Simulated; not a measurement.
`CC(C)[SiH]` → `[CH2]` (triplet) + `CC[SiH]` at 600 K and 1 bar (formal loss of a carbene).

Isolated molecules relaxed with PBE0-D4/def2-TZVP; ΔE leaves out vibrations. CCSD(T)/CBS is the MP2 limit (def2-TZVPP, def2-QZVPP) plus CCSD(T) − MP2 in def2-TZVPP, frozen cores. This one scheme is used for every species. Triplets are unrestricted, without spin–orbit coupling.

```
          species  CCSD(T)/CBS energy (Eh)  H − E (kJ/mol)  S (J/(mol·K))
     `CC(C)[SiH]`               -407.98328           318.4          394.6
`[CH2]` (triplet)                -39.09499            66.5          220.8
        `CC[SiH]`               -368.72354           231.4          358.5
```

H − E and S are ideal-gas, rigid-rotor, harmonic terms from PBE0-D4/def2-TZVP, for one conformer and one mirror image of each species, with the whole ground term of open shells counted as degenerate. 1 Eh = 2625.50 kJ/mol, R = 8.31446 J/(mol·K).

By hand: ΔE, ΔH, ΔS and ΔG.

ΔE = (-39.09499) + (-368.72354) − (-407.98328) = 0.16475 Eh = 432.6 kJ/mol. Δ(H − E) = 66.5 + 231.4 − 318.4 = -20.5, so ΔH = 412.1 kJ/mol. ΔS = 220.8 + 358.5 − 394.6 = 184.7 J/(mol·K). ΔG = 412.1 − 600 × (184.7)/1000 = 301.3 kJ/mol.

By hand: the equilibrium constant, and the temperature at which ΔG would vanish if ΔH and ΔS stayed fixed.

log₁₀ K = −ΔG/(RT ln 10) = -26.2. ΔG = 0 at ΔH/ΔS = 2231 K.

The number of gas molecules changes by +1, which sets the sign of ΔS. A doubt of 5 kJ/mol in ΔE shifts log₁₀ K by 0.4 here. Other conformers and mirror images would add mixing entropy, several J/(mol·K) or more a flexible species. A triplet takes part, so the spin changes. These are equilibria of isolated gas molecules and say nothing of rates. Largest T1 diagnostic: 0.012 (customary marks: 0.02 for closed shells, 0.045 for open ones).

Wall times of runs on species here (3 to 12 atoms): PBE0-D4/def2-TZVPP single point (3 runs), 0.5 to 4.6 s each; CCSD(T)/def2-QZVPP single point, 5.5 s; PBE0-D4/def2-TZVP relaxation (3 runs), 2.4 to 36 s each; CCSD(T)/def2-TZVPP single point (3 runs), 1 s to 10 min each; MP2/def2-QZVPP single point (2 runs), 11 to 51 s each; PBE0-D4/def2-TZVP vibrational analysis (3 runs), 1.9 s to 3.9 min each. They ran on 2 threads of AMD EPYC 7R13 (where recorded). Some hosts were shared, and the program was a development build.
